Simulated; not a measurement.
`[OH][Al]([Cl])[CH2][SiH3]` + HBr → `[OH][Al]([Cl])[Br]` + `C[SiH3]` at 700 K and 1 bar (ligand exchange at the Al–C bond).

Isolated molecules relaxed with PBE0-D4/def2-TZVP; ΔE leaves out vibrations. CCSD(T)/CBS is the MP2 limit (def2-TZVPP, def2-QZVPP) plus CCSD(T) − MP2 in def2-TZVPP, frozen cores. This one scheme is used for every species. For Br outer-core shells are correlated without core-valence functions, which leaves a few kJ/mol of doubt a bond. Scalar relativity is left out up to krypton. One conformer a species, not always the lowest.

| species | CCSD(T)/CBS energy (Eh) | H − E (kJ/mol) | S (J/(mol·K)) |
| --- | --- | --- | --- |
| `[OH][Al]([Cl])[CH2][SiH3]` | -1107.85855 | 266.9 | 531.4 |
| HBr | -2573.91920 | 36.5 | 223.7 |
| `[OH][Al]([Cl])[Br]` | -3351.09145 | 97.3 | 410.6 |
| `C[SiH3]` | -330.73916 | 210.8 | 332.1 |

H − E and S are ideal-gas, rigid-rotor, harmonic terms from PBE0-D4/def2-TZVP, for one conformer and one mirror image of each species. 1 Eh = 2625.50 kJ/mol, R = 8.31446 J/(mol·K).

Problem. By hand: ΔE, ΔH, ΔS and ΔG.

Solution. ΔE = (-3351.09145) + (-330.73916) − (-1107.85855) − (-2573.91920) = -0.05286 Eh = -138.8 kJ/mol. Δ(H − E) = 97.3 + 210.8 − 266.9 − 36.5 = 4.7, so ΔH = -134.1 kJ/mol. ΔS = 410.6 + 332.1 − 531.4 − 223.7 = -12.4 J/(mol·K). ΔG = -134.1 − 700 × (-12.4)/1000 = -125.4 kJ/mol.

Problem. By hand: the equilibrium constant, and the temperature at which ΔG would vanish if ΔH and ΔS stayed fixed.

Solution. log₁₀ K = −ΔG/(RT ln 10) = 9.4. ΔG = 0 at ΔH/ΔS = 10815 K, far beyond where these terms or the molecules hold.

The number of gas molecules stays the same, so ΔS is small and ΔH decides. A doubt of 5 kJ/mol in ΔE shifts log₁₀ K by 0.4 here. Other conformers and mirror images would add mixing entropy, several J/(mol·K) or more a flexible species. Modes under 60 cm⁻¹, often nearly free rotors, make the harmonic entropy too high. These are equilibria of isolated gas molecules and say nothing of rates. Largest T1 diagnostic: 0.011 (customary marks: 0.02 for closed shells, 0.045 for open ones).

Wall-clock times of runs on species here (2 to 11 atoms): PBE0-D4/def2-TZVPP single point (4 runs), 0.5 to 6 s each on 2 to 4 threads; CCSD(T)/def2-QZVPP single point, 6.5 s on 2 threads; MP2/def2-QZVPP single point (2 runs), 19 to 28 s each on 2 to 4 threads; PBE0-D4/def2-TZVP relaxation (4 runs), 2.5 to 57 s each on 2 to 4 threads; CCSD(T)/def2-TZVPP single point (4 runs), 0.89 s to 2.4 min each on 2 to 4 threads; PBE0-D4/def2-TZVP vibrational analysis (4 runs), 3.5 s to 2.7 min each on 2 to 4 threads. They ran on AMD EPYC 7R13 or Arm Neoverse V2 (where recorded). Some hosts were shared with other jobs. The program was a development build.
